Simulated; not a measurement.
Reactions of `CN[SiH2]N`.

Program: an electronic-structure code. Geometries: PBE0-D4/def2-TZVP. ΔE: electronic, gas phase. CCSD(T)/CBS adds triple-zeta CCSD(T) − MP2 to the extrapolated MP2 energy (def2 sets, frozen cores). This one scheme is used for every species. Functionals use def2-TZVPP. Elements past krypton have def2 core potentials. For Te, V outer-core shells are correlated without core-valence functions, which leaves a few kJ/mol of doubt a bond. Scalar relativity is left out up to krypton. Each species was taken in one conformer, which may not be the lowest.

| reaction | ωB97M-V (kJ/mol) | PBE-D4 (kJ/mol) | CCSD(T)/CBS(def2) (kJ/mol) |
| --- | --- | --- | --- |
| `CN[SiH2]N` + `CC(N)N` → `CNC(C)N` + `N[SiH2]N` | -12 | -11 | -12 |
| `CN[SiH2]N` + `[SiH3]S` → `N[SiH2]S[SiH3]` + CH₃NH₂ | -9 | -18 | -11 |
| `CN[SiH2]N` + `C[N]=[V]([NH2])([OH])[OH]` → `CN[SiH](C)N` + `[NH]=[V]([NH2])([OH])[OH]` | -55 | -45 | -48 |
| `CN[SiH2]N` + H₂Te → `N[SiH2][TeH]` + CH₃NH₂ | 1 | -13 | -5 |
| `CN[SiH2]N` + `[CH3][Al]([OH])[AlH2]` → `CN[SiH2][AlH2]` + `[CH3][Al]([NH2])[OH]` | -22 | -20 | -20 |

Largest T1 diagnostic: 0.030, for `[NH]=[V]([NH2])([OH])[OH]`, so its coupled-cluster energy is less sure.

Wall-clock times of runs on species here: PBE0-D4/def2-TZVP vibrational analysis (11 runs), 1.5 s to 4.3 min each. They ran on 2 to 4 threads of various AMD EPYC, Arm Neoverse and Intel Xeon processors (where recorded). Some shared hosts; development build.
